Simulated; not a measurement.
Q: The hassium ion Hs+, [Rn] 5f14 6d5 7s2. Method: non-relativistic Kohn-Sham, exchange-only B88, spin-polarised, spherical densities, point nucleus; computed with a radial shooting solver on a logarithmic mesh with Libxc functionals. Every spin shell is full or empty, so the densities are truly spherical. Functionals are evaluated on that one density, not self-consistently. Rank these orbital-free kinetic functionals by their error against the exact value of the orbitals, and give that value: Thomas-Fermi, TF + vW, TF + vW/9, TF + vW/5, APBEK, revAPBEK, Perdew 92, Thakkar, Pearson, LKT, Ernzerhof.

A: Exact: 37553.9 hartree. From best to worst, with 100 (|E| - |E exact|)/|E exact| (equal figures are ties): APBEK +0.06, revAPBEK +0.17, Ernzerhof -0.44, Perdew 92 -0.62, TF + vW/9 -0.62, Pearson -0.75, Thakkar -0.85, TF + vW/5 +2.22, Thomas-Fermi -4.18, LKT +14.23, TF + vW +27.81.

Cost: the run behind this took 0.5 s of wall time on one thread (processor not recorded).
